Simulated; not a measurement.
**Four-centre ligand exchange**

Start structure (CH₁₀OSi₂, singlet), relaxed at PBE0-D4/def2-TZVP:

```csv
atom,x (Å),y (Å),z (Å)
Si1,-0.9865,0.3337,-1.5187
H2,-0.3627,1.5937,-1.0072
H3,0.1171,-0.6164,-1.8190
H4,-1.6744,0.6788,-2.7915
C5,-2.1707,-0.3666,-0.2589
H6,0.6786,1.1279,0.6988
O7,0.8753,0.4730,1.3732
Si8,2.3567,-0.2500,1.3276
H9,-1.6428,-0.5723,0.6745
H10,-2.9793,0.3373,-0.0508
H11,-2.6141,-1.2969,-0.6207
H12,2.5700,-0.9828,0.0498
H13,3.4553,0.7426,1.4809
H14,2.3771,-1.2019,2.4620
```

The step: CH₆Si ([CH3][SiH3]) + SiH₄O ([OH][SiH3]) → CH₈OSi₂ ([CH3][SiH2][O][SiH3]) + H₂; bonds formed: Si1–O7, H2–H6; bonds broken: Si1–H2, H6–O7. Computed with an electronic-structure code (basis: def2-TZVPP and def2-QZVPP); correlated methods freeze the cores. Extrapolation: Hartree–Fock as exp(−7.88 √X), correlation as X^−2.97. Energies below are by CCSD(T) at an estimated basis limit (MP2 extrapolated from triple and quadruple zeta, plus CCSD(T) − MP2 in triple zeta).

Problem. What are the electronic barrier and the energy of the step, from the start structure to the end structure? (Judge from chemistry; the value comes from the calculation.)

Solution. Computed: Barrier 38.88 kcal/mol; step energy -20.81 kcal/mol (downhill); reverse barrier, their difference, 59.68 kcal/mol. Barrier and step energy count from the start structure, the reverse barrier from the end structure.

The saddle point: One imaginary mode of 1059i cm⁻¹.
```
  pair  start (Å)  saddle (Å)  end (Å)
Si1–O7       3.44        1.89     1.64
 H2–H6       2.05        1.20     0.75
Si1–H2       1.50        1.72     4.36
 H6–O7       0.96        1.09     2.72
```

Zero-point energy (harmonic, PBE0-D4): ZPE is 63.06 kcal/mol at the start and 61.01 kcal/mol at the saddle, so the barrier goes from 38.88 to 36.83 kcal/mol.

The T1 diagnostic stays at or below 0.012.

Labels in which every atom is bracketed show which atoms are joined, not bond orders.

For scale, one of the runs: CCSD(T)/def2-TZVPP, 286 basis functions, launched by `dft run in.yaml --threads 8 --pin off --events-out ev --progress --plain --max-ram 19148MiB`. Time: 2 min of wall clock on 8 CPU threads of an Arm Neoverse V1; the host was shared. Peak host memory: 8.3 GiB.
